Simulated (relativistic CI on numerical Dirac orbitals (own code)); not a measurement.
**Es57+: sensitivity of the levels to the model**

Base calculation: Dirac-Coulomb-Breit CI, KLI orbitals optimised for each configuration, model QED (radiative potential, 1s self-energy scaled to tabulated hydrogen-like ionisation energies), unscaled Slater integrals.

Configurations in the expansion (outside the closed core [Ar] 3d10): 4s²4p⁶4d⁶, 4s²4p⁶4d⁵4f, 4s²4p⁵4d⁷, 4s²4p⁵4d⁶4f, 4s4p⁶4d⁷, 4s4p⁶4d⁶4f, 4s²4p⁶4d⁵5s, 4s²4p⁶4d⁴4f5s, 4s²4p⁶4d⁵5d, 4s²4p⁶4d⁵6s, 4s4p⁶4d⁶5s, 4p⁶4d⁸, 4p⁵4d⁹, 4p⁵4d⁸4f, 4s²4p⁶4d⁴5s², 4s²4p⁶4d³4f5s², 4s²4p⁵4d⁴4f5s², 4s4p⁶4d⁴4f5s². Double excitations out of closed p, d and f shells are left out; levels of such configurations are missing from the list, as are those of other unlisted configurations, and high levels can miss mixing partners.

Variants: (1) configuration mixing switched off. Shifts of the energy above 4s²4p⁶4d⁶ ³F4, in cm⁻¹, for the lowest level and the first level of each name with at least 55 % of one term (blank where a level changes its place among those of its configuration and J or its character, or is not in the variant):

| Level | Base | Δ(1) |
| --- | --- | --- |
| 4s²4p⁶4d⁶ ³F4 | 0 | 0 |
| 4s²4p⁶4d⁶ ³P0 | 148233 | -8772 |
| 4s²4p⁶4d⁶ ³G5 | 672619 | +2422 |
| 4s²4p⁶4d⁶ ³H6 | 672976 | +4098 |
| 4s²4p⁶4d⁶ ³P1 | 792428 | -3192 |
| 4s²4p⁶4d⁶ ³F3 | 799674 | -2433 |
| 4s²4p⁶4d⁶ ⁵D2 | 1288077 | -2249 |
| 4s²4p⁶4d⁶ ⁵D0 | 1303282 | -5496 |
| 4s²4p⁶4d⁶ ³H5 | 1339137 | +912 |
| 4s²4p⁶4d⁶ ¹I6 | 1356053 | +2460 |
| 4s²4p⁶4d⁶ ¹S0 | 1668295 | -11260 |
| 4s²4p⁵4d⁷ ³P°0 | 2833819 | -22493 |

At this charge energies of transitions that change n are usually good to better than 1 %, and those within a shell (Δn = 0) to a few per cent.

Ionisation energy from the two ground configurations alone: base 3615.73 eV. The NIST ASD value (theoretical) is 3616 eV.

LS names give the leading component of a level, which can be under half, so a name can repeat, a term be missing and a line seem to break the LS rules.

Of two timed runs behind this, the shorter took 7.1 s of wall time and the longer 7.4 s, on one thread of Intel Xeon 6975P-C (Granite Rapids). The hosts were shared with other jobs, which can slow a run.
